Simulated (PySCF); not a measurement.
Geometry:
```json
{"atom": "N1", "x (Å)": "3.012", "y (Å)": "2.229", "z (Å)": "1.046"}
{"atom": "C2", "x (Å)": "2.603", "y (Å)": "1.239", "z (Å)": "0.637"}
{"atom": "Si3", "x (Å)": "1.920", "y (Å)": "-0.360", "z (Å)": "-0.069"}
{"atom": "C4", "x (Å)": "3.395", "y (Å)": "-0.985", "z (Å)": "-1.136"}
{"atom": "O5", "x (Å)": "3.882", "y (Å)": "-2.081", "z (Å)": "-1.036"}
{"atom": "C6", "x (Å)": "0.561", "y (Å)": "-0.030", "z (Å)": "-1.300"}
{"atom": "C7", "x (Å)": "-0.770", "y (Å)": "0.085", "z (Å)": "-1.165"}
{"atom": "N8", "x (Å)": "-1.568", "y (Å)": "0.084", "z (Å)": "-0.051"}
{"atom": "Si9", "x (Å)": "-1.010", "y (Å)": "0.492", "z (Å)": "1.562"}
{"atom": "Si10", "x (Å)": "-3.282", "y (Å)": "-0.212", "z (Å)": "-0.332"}
{"atom": "H11", "x (Å)": "1.719", "y (Å)": "-1.284", "z (Å)": "1.046"}
{"atom": "H12", "x (Å)": "3.798", "y (Å)": "-0.284", "z (Å)": "-1.902"}
{"atom": "H13", "x (Å)": "0.902", "y (Å)": "0.010", "z (Å)": "-2.329"}
{"atom": "H14", "x (Å)": "-1.344", "y (Å)": "0.179", "z (Å)": "-2.084"}
{"atom": "H15", "x (Å)": "-0.627", "y (Å)": "-0.735", "z (Å)": "2.261"}
{"atom": "H16", "x (Å)": "-2.163", "y (Å)": "1.105", "z (Å)": "2.220"}
{"atom": "H17", "x (Å)": "0.077", "y (Å)": "1.451", "z (Å)": "1.429"}
{"atom": "H18", "x (Å)": "-3.926", "y (Å)": "1.056", "z (Å)": "-0.683"}
{"atom": "H19", "x (Å)": "-3.805", "y (Å)": "-0.777", "z (Å)": "0.905"}
{"atom": "H20", "x (Å)": "-3.381", "y (Å)": "-1.170", "z (Å)": "-1.432"}
```

How the numbers were obtained: GFN2-xTB structure, shielding tensors at PBE0/pcSseg-1 (GIAO), in PySCF 2.14.0 with density-fitted response routines (no relativistic terms, rapidly exchanging positions averaged, a single conformation, no solvent).

Scale: 13C, 1H, 29Si against TMS; 15N against NH3; 17O vs H2O (reference shieldings calculated alike).

```json
{"atoms": "N8", "nucleus": "15N", "count": "1", "Hirshfeld charge": "-0.23", "δ (ppm)": "69.3"}
{"atoms": "C7", "nucleus": "13C", "count": "1", "Hirshfeld charge": "0.03", "δ (ppm)": "167.0"}
{"atoms": "H11", "nucleus": "1H", "count": "1", "Hirshfeld charge": "-0.05", "δ (ppm)": "4.85"}
{"atoms": "Si3", "nucleus": "29Si", "count": "1", "Hirshfeld charge": "0.38", "δ (ppm)": "-77.9"}
{"atoms": "Si9/Si10", "nucleus": "29Si", "count": "2", "Hirshfeld charge": "0.37", "δ (ppm)": "?"}
{"atoms": "H12", "nucleus": "1H", "count": "1", "Hirshfeld charge": "0.04", "δ (ppm)": "12.00"}
{"atoms": "O5", "nucleus": "17O", "count": "1", "Hirshfeld charge": "-0.20", "δ (ppm)": "934.4"}
{"atoms": "H13", "nucleus": "1H", "count": "1", "Hirshfeld charge": "0.04", "δ (ppm)": "4.36"}
{"atoms": "H14", "nucleus": "1H", "count": "1", "Hirshfeld charge": "0.05", "δ (ppm)": "7.09"}
{"atoms": "C4", "nucleus": "13C", "count": "1", "Hirshfeld charge": "0.05", "δ (ppm)": "?"}
{"atoms": "C6", "nucleus": "13C", "count": "1", "Hirshfeld charge": "-0.20", "δ (ppm)": "83.4"}
{"atoms": "C2", "nucleus": "13C", "count": "1", "Hirshfeld charge": "-0.04", "δ (ppm)": "?"}
{"atoms": "N1", "nucleus": "15N", "count": "1", "Hirshfeld charge": "-0.20", "δ (ppm)": "?"}
{"atoms": "H15/H16/H17/H18/H19/H20", "nucleus": "1H", "count": "6", "Hirshfeld charge": "-0.07", "δ (ppm)": "4.95"}
```

Fill in the missing shifts.

Results:


- C4: 238.5 ppm, carbonyl carbon
- C2: 126.4 ppm, nitrile carbon; typical of a nitrile
- N1: 365.6 ppm, nitrile nitrogen
- Si9/Si10: -45.7 ppm, silicon bonded to N, 3 H

Shifts are as computed. Against solution values, carbons near 30 ppm lie about +3 ppm off and those near 130 ppm about +5 ppm. Of 1211 compounds with measured shifts, 218 miss one by over three times the rms of a fit or turn the order of signals round; such compounds aren't used in these exercises. Unscaled 17O shifts of doubly bonded oxygen tend to come out too high, by tens of ppm or more. Experimental scales use liquid or dissolved standards, which lie at an offset from isolated NH3 (liquid NH3: subtract about 20 ppm) and H2O (liquid H2O: subtract about 36 ppm). Unscaled 15N shifts of sp2 nitrogen come out 20 to 40 ppm too high even then.

Run time: the PBE0/pcSseg-1 NMR shielding run behind this (20 atoms in its input) took 3.5 min (wall time) on one thread of Intel Xeon at 2.5 GHz, with a peak memory of 1.1 GiB. The host was shared with other jobs, which can slow a run.
